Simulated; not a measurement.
The gradient vanishes at this geometry of C2H5AlO, reached from a start meant as C2H5AlO.

```xyz
9

C     -1.1691    -0.6138     0.0744
C     -0.5974     0.5069     0.4607
Al     2.4622    -0.0810    -0.8666
O      0.7307     0.7936     0.1680
H     -0.6177    -1.3569    -0.4908
H     -2.2048    -0.7900     0.3275
H     -1.0975     1.2847     1.0265
H      0.9879     1.6496     0.5226
H      1.5056    -1.3930    -1.2224
```
Charge 0, spin multiplicity 1.

**Question.** Minimum or saddle, according to PBE0/def2-TZVP, restricted?

**Answer.** Minimum. Harmonic wavenumbers (cm⁻¹): 85, 148, 155, 212, 344, 473 (the lowest ones). Another start of this set ends 65.3 kcal/mol lower at this level (the intended structure, SMILES C=[CH][AlH][OH]; Cs).
